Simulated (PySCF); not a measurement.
BeCl (SMILES [Be+][Cl]), charge +1, singlet, at a GFN2-xTB geometry (such geometries of metal compounds can be far from the true shape).

The PySCF input:
```python
from pyscf import gto, scf, dft, solvent

mol = gto.Mole()
mol.atom = '''
    Be   -0.000000   -0.000000   -1.345504
    Cl    0.000000    0.000000    0.316589
'''
mol.basis = 'def2-svp'
mol.charge = 1
mol.spin = 0
mol.verbose = 4
mol.build()

mf = dft.RKS(mol)
mf.xc = 'm062x'
mf = mf.PCM()
mf.with_solvent.method = 'IEF-PCM'
mf.with_solvent.eps = 1.8819
mf.with_solvent.vdw_scale = 1.0
mf.kernel()
```

Task: What does this run give for the number of basis functions, HOMO energy, total energy, Mulliken (on the basis functions themselves) charges in atom order, nuclear repulsion energy, HOMO-LUMO gap?

Result: 
number of basis functions: 27
HOMO energy: -14.65 eV
total energy: -474.5339 Eh
Mulliken (on the basis functions themselves) charges in atom order: Be1 1.02, Cl2 -0.02
nuclear repulsion energy: 21.6498 Eh
HOMO-LUMO gap: 8.51 eV
